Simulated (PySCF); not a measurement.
C5H6O2, SMILES O1CC(=C1)CC=O. Atoms are numbered in the order given.

```xyz
13

O      2.6938     0.6447    -0.7778
C      1.9267    -0.1212    -0.2637
C      0.9525     0.2433     0.8372
C     -0.4419    -0.0297     0.4187
C     -1.4201    -0.9211     0.6621
O     -2.3622    -0.4505    -0.2129
C     -1.3971     0.5695    -0.5842
H      1.8576    -1.1915    -0.5950
H      1.1920    -0.3758     1.7191
H      1.1152     1.3006     1.1005
H     -1.6176    -1.7906     1.2941
H     -1.7892     1.5749    -0.3650
H     -1.1309     0.4841    -1.6495
```

The structure is a stationary point at PBE0-D3(BJ)/def2-SVP. The structure was generated by enumeration, and PubChem lists no compound with its InChIKey, so it may never have been made. Other conformers were not sampled.

Two levels are set side by side: PBE/pcSseg-1 (PySCF) and B3LYP/pcSseg-1 (PySCF). GIAO shifts against H2O (¹⁷O), TMS (¹H), TMS (¹³C) at the same level; non-relativistic, no solvent, atoms listed together averaged. Differences are taken from unrounded values.

| quantity | B3LYP | PBE | PBE minus B3LYP |
|---|---|---|---|
| δ(¹⁷O) of O1 (ppm) | 700.9 | 687.6 | -13.2 |
| δ(¹³C) of C2 (ppm) | 201.7 | 198.3 | -3.4 |
| δ(¹³C) of C3 (ppm) | 47.4 | 49.0 | 1.5 |
| δ(¹³C) of C4 (ppm) | 117.5 | 112.8 | -4.7 |
| δ(¹³C) of C5 (ppm) | 165.7 | 161.8 | -3.9 |
| δ(¹⁷O) of O6 (ppm) | 170.5 | 184.6 | 14.1 |
| δ(¹³C) of C7 (ppm) | 85.4 | 86.4 | 1.0 |
| δ(¹H) of H8 (ppm) | 9.68 | 9.91 | 0.23 |
| δ(¹H) of H11 (ppm) | 7.21 | 7.21 | 0.00 |
| δ(¹H) of H12, H13 (ppm) | 5.37 | 5.48 | 0.10 |

Rough cost on one machine, each run with all the roots and properties that it gave: B3LYP against PBE within a factor of 2.
